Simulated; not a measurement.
Neutral bohrium, configuration [Rn] 5f14 6d4 7s2 7p1 (not the ground configuration). All-electron calculation, Dirac Kohn-Sham, PBE, spin-unpolarised, spherical densities, point nucleus; open shells fill j = l - 1/2 first. Program: a radial shooting solver on a logarithmic mesh with Libxc functionals.

Normalised radial functions P(r) = r R(r) (large component), r in bohr:

r	7s1/2	7p1/2
0.0006567	0.0335	0.0062
0.000919	0.0396	0.0079
0.001276	0.0460	0.0101
0.001785	0.0522	0.0131
0.002498	0.0570	0.0172
0.003496	0.0587	0.0227
0.004853	0.0548	0.0297
0.006791	0.0418	0.0388
0.009502	0.0170	0.0491
0.0133	-0.0193	0.0582
0.01861	-0.0595	0.0607
0.02583	-0.0835	0.0484
0.03614	-0.0649	0.0127
0.05058	0.0108	-0.0419
0.07078	0.1004	-0.0817
0.09825	0.0988	-0.0541
0.1375	-0.0442	0.0493
0.1924	-0.1597	0.1134
0.2692	-0.0126	0.0061
0.3767	0.2133	-0.1512
0.523	0.0784	-0.0781
0.7318	-0.2803	0.1775
1.024	-0.2537	0.2339
1.433	0.2181	-0.0396
1.989	0.6243	-0.3899
2.784	0.6578	-0.5717
3.895	0.4076	-0.5074
5.451	0.1542	-0.3102
7.628	0.0332	-0.1300
10.59	0.0036	-0.0346
14.82	0.0001	-0.0047

7s1/2: eigenvalue -8.301 eV, 6 radial nodes at r = 0.0112, 0.0487, 0.126, 0.274, 0.562, 1.25 bohr, <r> = 2.82 bohr, 90 % of the charge inside 4.13 bohr. 7p1/2: eigenvalue -3.030 eV, 5 radial nodes at r = 0.0393, 0.119, 0.272, 0.582, 1.38 bohr, <r> = 3.73 bohr, 90 % of the charge inside 5.68 bohr.

Run time: the run behind this took 0.34 s (wall time) on one thread (processor not recorded).
